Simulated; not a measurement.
Question: Isoelectronic series with 46 electrons, each ion in its NIST ground configuration. All-electron calculation, scalar-relativistic Kohn-Sham, r2SCAN, spin-unpolarised, spherical densities, finite nucleus; meta-GGA in the generalised Kohn-Sham scheme; Fermi nuclear charge, rms radius of each element as measured or else 0.836 A^(1/3) + 0.57 fm. Program: a radial shooting solver on a logarithmic mesh with Libxc functionals. Total energies (hartree) and orbital eigenvalues (eV):

| ion | configuration | E (hartree) | 4d | 4p | 4s | 3d |
|---|---|---|---|---|---|---|
| Pd | [Kr] 4d10 | -5046.49859 | -4.0221 | -52.6018 | -87.5364 | -328.3275 |
| Sb5+ | [Kr] 4d10 | -6476.72753 | -90.3486 | -161.1939 | -209.4240 | -577.4926 |
| Ba10+ | [Kr] 4d10 | -8110.7432 | -230.7492 | -325.7440 | -390.4972 | -915.8605 |
| Pm15+ | [Kr] 4d10 | -9953.6682 | -417.9180 | -538.6452 | -623.3471 | -1334.973 |
| Dy20+ | [Kr] 4d10 | -12012.3004 | -650.1416 | -798.6421 | -907.5503 | -1832.825 |
| Lu25+ | [Kr] 4d10 | -14295.0228 | -926.8119 | -1105.681 | -1244.250 | -2408.735 |
| Tl35+ | [Kr] 4d10 | -19574.6641 | -1612.945 | -1862.863 | -2083.731 | -3794.321 |
| Rn40+ | [Kr] 4d10 | -22597.3553 | -2022.578 | -2314.611 | -2592.528 | -4604.365 |
| Pa45+ | [Kr] 4d10 | -25897.9384 | -2476.869 | -2816.497 | -3166.157 | -5493.022 |
| Cm50+ | [Kr] 4d10 | -29496.5432 | -2976.122 | -3369.752 | -3809.820 | -6460.757 |
| Md55+ | [Kr] 4d10 | -33419.5779 | -3520.685 | -3975.755 | -4530.248 | -7508.071 |
| Sg60+ | [Kr] 4d10 | -37699.2204 | -4110.957 | -4636.047 | -5335.855 | -8635.522 |

Estimate the row of Os30+ ([Kr] 4d10).

Answer: E (hartree) -16811.8600; 4d -1247.739; 4p -1460.187; 4s -1635.423; 3d -3062.533.

Time and hardware: 13 timed runs behind this took 0.09 to 0.12 s of wall time each (median 0.1 s), on one thread (processor not recorded).
